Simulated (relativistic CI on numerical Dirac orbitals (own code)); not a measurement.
**Sensitivity of the levels of Db60+ to α and to the nuclear radius**

Method of calculation: Dirac-Coulomb-Breit CI, orbitals from a KLI potential per configuration, derivatives by finite differences, unscaled Slater integrals, QED left out (own radial code, finite nucleus).

Configuration list (outside the closed core [Ar] 3d10): 4s²4p⁶4d⁹, 4s²4p⁶4d⁸4f, 4s²4p⁵4d¹⁰, 4s²4p⁵4d⁹4f, 4s4p⁶4d¹⁰, 4s4p⁶4d⁹4f, 4s²4p⁶4d⁸5s, 4s²4p⁴4d¹⁰4f. Levels of other configurations are missing.

With x = (α/α₀)² − 1 an excitation energy changes as ω = ω₀ + qx; K = 2q/ω₀ is the relative enhancement. Terms are leading LS components, so labels can repeat. The field-shift factor is F = δν/δ⟨r²⟩ for the transition from the lowest level.

Lowest level 4s²4p⁶4d⁹ ²D5/2.

| Level | ω₀ (cm⁻¹) | q (cm⁻¹) | K | F (GHz/fm²) |
| --- | --- | --- | --- | --- |
| 4s²4p⁶4d⁹ ²D3/2 | 878350 | 917100 | 2.09 | 155 |
| 4s²4p⁶4d⁸4f ²F°5/2 | 2753555 | 24860 | 0.0181 | 277 |
| 4s²4p⁶4d⁸4f ⁴P°3/2 | 2775623 | 33460 | 0.0241 | 279 |
| 4s²4p⁶4d⁸4f ⁴F°7/2 | 2783918 | 32320 | 0.0232 | 280 |
| 4s²4p⁶4d⁸4f ²I°13/2 | 2808267 | 15260 | 0.0109 | 280 |
| 4s²4p⁶4d⁸4f ⁴G°9/2 | 2823442 | 23790 | 0.0169 | 281 |
| 4s²4p⁶4d⁸4f ²F°5/2 | 2827686 | 34450 | 0.0244 | 280 |
| 4s²4p⁶4d⁸4f ⁴H°11/2 | 2842377 | 22140 | 0.0156 | 281 |
| 4s²4p⁶4d⁸4f ²G°7/2 | 2870242 | 28420 | 0.0198 | 277 |
| 4s²4p⁶4d⁸4f ²D°3/2 | 2877952 | 29640 | 0.0206 | 282 |
| 4s²4p⁶4d⁸4f ²H°9/2 | 2903245 | 24770 | 0.0171 | 282 |
| 4s²4p⁶4d⁸4f ²P°1/2 | 2910269 | 24410 | 0.0168 | 282 |
| 4s²4p⁶4d⁸4f ²F°5/2 | 2996810 | 35750 | 0.0239 | 288 |

At this charge energies of transitions that change n are usually good to better than 1 %, and those within a shell (Δn = 0) to a few per cent.
